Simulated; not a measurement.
Reactions of BrClFGa (`[F][Ga]([Cl])[Br]`).

Computed with an electronic-structure code on PBE0-D4/def2-TZVP structures; ΔE is electronic, products minus reactants. CBS: MP2 limit from def2 TZ/QZ plus the TZ coupled-cluster correction, frozen cores. This one scheme is used for every species, atoms too. DFT in def2-TZVPP. Open shells (•) are unrestricted, without spin–orbit coupling. Spin–orbit coupling would lower the free atoms: a little for Cl, F; clearly for Br, Ga. For Br, Ga outer-core shells are correlated without core-valence functions, so the limit isn't a true one: a few kJ/mol of doubt a bond, and 10 to 20 or more in all where bonds break to atoms. Scalar relativity is left out up to krypton. Each species was taken in one conformer, which may not be the lowest.

| reaction | PBE0-D4 (eV) | PBE-D4 (eV) | CCSD(T)/def2-SVP (eV) | RPA@PBE/def2-TZVPP (eV) | CCSD(T)/CBS(def2) (eV) |
| --- | --- | --- | --- | --- | --- |
| `[F][Ga]([Cl])[Br]` + H₂O → `[OH][Ga]([F])[Br]` + HCl | 0.61 | 0.56 | 0.50 | 0.47 | 0.57 |
| `[F][Ga]([Cl])[Br]` + H₂ → `[Cl][GaH][Br]` + H–F | 0.45 | 0.51 | 0.68 | 0.54 | 0.48 |
| `[F][Ga]([Cl])[Br]` + NH₃ → `[NH2][Ga]([F])[Cl]` + HBr | 0.84 | 0.82 | 0.72 | 0.73 | 0.76 |
| `[F][Ga]([Cl])[Br]` → F• + `[Cl][Ga][Br]`• | 5.16 | 5.33 | 5.20 | 4.88 | 5.52 |
| `[F][Ga]([Cl])[Br]` → Br• + Cl• + F• + Ga• | 11.96 | 12.24 | 11.33 | 10.61 | 12.18 |
| `[F][Ga]([Cl])[Br]` + HBr → `[F][Ga]([Br])[Br]` + HCl | -0.14 | -0.13 | -0.06 | -0.12 | -0.14 |
| `[F][Ga]([Cl])[Br]` + HCl → `[Cl][Ga]([Cl])[Br]` + H–F | -0.41 | -0.35 | -0.23 | -0.29 | -0.40 |
| `[F][Ga]([Cl])[Br]` + HBr → `[Cl][Ga]([Br])[Br]` + H–F | -0.55 | -0.48 | -0.28 | -0.41 | -0.54 |
| `[F][Ga]([Cl])[Br]` + dimethylamine → `C[N](C)[Ga]([F])[Br]` + HCl | 0.68 | 0.63 | 0.59 | 0.52 | 0.56 |

Largest T1 diagnostic: 0.013, for Ga•.

Wall-clock times of runs on species here (2 to 12 atoms): PBE-D4/def2-TZVPP single point (16 runs), 0.1 to 4.9 s each on 2 to 4 threads, plus one NVIDIA H100 GPU for one of the runs; PBE0-D4/def2-TZVP vibrational analysis (16 runs), 0.15 s to 3.5 min each on 2 to 4 threads, plus one NVIDIA H100 GPU for 2 of the runs. They ran on AMD EPYC 7R13 or AMD EPYC 7R43 (where recorded). Some hosts and some GPUs were shared, so the times are rough. The program was a development build.
